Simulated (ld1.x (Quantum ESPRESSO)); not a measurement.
# What one change does to a pseudopotential (Np, TM)

Np (Z = 93), norm-conserving Troullier–Martins (Kleinman–Bylander form), made with ld1.x (Quantum ESPRESSO) 7.5 (LDA (PZ), scalar-relativistic). Core [Xe] 4f14 5d10, reference 5f4 6s2 6p6 6d1 7s0 7p0 (charge +2). Waves: 6p (bound): rc 2.95 bohr; 6d (bound): rc 3.05 bohr; 5f (bound): rc 1.40 bohr; 6s (bound): rc 2.50 bohr. Local part: the s channel. Core correction: Bessel-smoothed model core inside 1.40 bohr.

Change: wave 6s (bound): rc 2.50 bohr becomes 6s (bound): rc 1.68 bohr.

Cutoffs: the cutoffs (Ry, on a coarse ladder) from which the occupation-weighted sum of valence levels, in a spherical-Bessel basis at the reference potential, stays within 10 and 1 mRy of its value at 400 Ry; they do not see the model core or the augmentation charge, which bear on the density cutoff. Errors are all-electron minus pseudo energies relative to the spin-unpolarised reference configuration.

Q: Predict the effect on cutoff, ghosts and configuration errors.

A: The potential gets neither clearly harder nor softer (110 Ry and 140 Ry → 110 Ry and 140 Ry); the f channel sets the loose cutoff, while the largest relative change is in s, which becomes harder; the number of tests that count goes from 8 to 9; of the 8 tests that both files solve, the error grows in 1 and shrinks in 6 by more than 15 % and 0.3 meV (median size 369.6 → 164.0 meV); the range in which the f phases agree widens (upper end -0.3 → 3.8); neither file shows a bound ghost at the reference potential, the only one tested.

| quantity | base | changed |
| --- | --- | --- |
| cutoff, loose | 110 Ry | 110 Ry |
| cutoff, tight | 140 Ry | 140 Ry |
| loose cutoff by channel (10 mRy a level) | p 10 Ry, d 8 Ry, f 100 Ry, s 15 Ry | p 10 Ry, d 8 Ry, f 100 Ry, s 45 Ry |
| bound ghosts | none | none |
| tests counted (converged, no solver errors) | 8 of 9 | 9 of 9 |
| error for 5f4 6s2 6p6 6d1 7s1 7p0, meV [ΔE -12.56 eV] | +3080 | +163 |
| error for 5f4 6s2 6p6 6d0 7s0 7p0, meV [ΔE 18.58 eV] | -11 | -14 |
| error for 5f4 6s2 6p6 6d1 7s0 7p2, meV [ΔE -12.60 eV] | +427 | +165 |
| error for 5f3 6s2 6p6 6d0 7s0 7p0, meV [ΔE 53.02 eV] | +312 | +158 |
| error for 5f4 6s2 6p6 6d2 7s0 7p0, meV [ΔE -10.85 eV] | +2.5 | +0.6 |
| error for 5f4 6s1 6p6 6d1 7s2 7p0, meV [ΔE 35.67 eV] | +7635 | +415 |
| error for 5f4 6s2 6p6 6d1 7s0 7p0 (spin-polarised), meV [ΔE -2.44 eV] | +277 | +260 |
| error for 5f4 6s2 6p6 6d1 7s2 7p0 (spin-polarised), meV [ΔE -21.87 eV] | +5018 | +492 |
| s: phases at 3.32 bohr within 0.05 rad from the reference energy up to (Ry; the scan ends near 5) | -2.3 | -1.5 |
| p: phases at 3.32 bohr within 0.05 rad from the reference energy up to (Ry; the scan ends near 5) | -1.2 | -0.8 |
| d: phases at 3.32 bohr within 0.05 rad from the reference energy up to (Ry; the scan ends near 5) | 0.7 | 0.9 |
| f: phases at 3.32 bohr within 0.05 rad from the reference energy up to (Ry; the scan ends near 5) | -0.3 | 3.8 |

Base: Tests not counted: 5f4 6s2 6p6 6d1 7s2 7p0 (solver errors, printed error -1615 eV). These tests converged, but a pseudo level misses the all-electron one widely, so the file describes the atom poorly there or has found another state: 5f4 6s2 6p6 6d1 7s1 7p0: 7s by 2.3 eV; 5f4 6s2 6p6 6d0 7s0 7p0: empty 7s by 5.0 eV; 5f3 6s2 6p6 6d0 7s0 7p0: empty 7s by 7.1 eV; 5f4 6s2 6p6 6d2 7s0 7p0: empty 7s by 2.7 eV; 5f4 6s1 6p6 6d1 7s2 7p0: 5f by 3.2 eV.

The phases are scanned on a grid, which can step over a narrow ghost, so a range of agreement may be shorter than given.

Of two timed runs behind this, the shorter took 3 s of wall time and the longer 6.8 s, on one thread (processor not recorded).
